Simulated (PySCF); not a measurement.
Cost against size for one kind of job: delta-SCF UKS SCAN, pcX-2 on the ionised atom, pcseg-1 elsewhere, spin-free X2C (PySCF). Hardware: Arm Neoverse V1, one thread (shared host). Times come from a shared host and carry two figures at best.

```csv
species (SMILES),atoms,electrons,basis functions,SCF cycles,core holes,wall time
FC[c+]1cc1,9,36,121,72,4,24 s
C=CCNC,14,40,146,95,5,?
F[C@@H]([SiH3])[GeH3],11,68,150,58,4,31 s
C/C=C(/C)Cl,12,48,151,100,6,43 s
C/C=C(\C)Cl,12,48,151,101,6,?
C=C[C@H](C)Cl,12,48,151,105,6,?
C/N=C\C(C#N)=C(C)C,19,66,207,197,9,3.9 min
CCC[SiH2]O[SiH2][SiH3],21,82,222,148,10,2.5 min
CC[C@H]([SiH3])[SiH2]O[SiH3],21,82,222,143,10,2.5 min
```

Problem. Estimate the withheld figures.

Solution. `C=CCNC`: 40 s; `C/C=C(\C)Cl`: 46 s; `C=C[C@H](C)Cl`: 43 s.

Problem. With all rows, how does the wall time grow with the number of basis functions N?

Solution. A straight line through log(time) against log(N) has slope 3.6 between N = 121 and 222, and the rows scatter about it by a factor of about 1.3 (standard error of the fit). This is a fit to these rows, whose iteration counts differ, not the method's formal scaling.

Problem. Which species took longest, and how many times the shortest run?

Solution. `C/N=C\C(C#N)=C(C)C`, at 3.9 min: about 9.8 times the shortest (24 s).
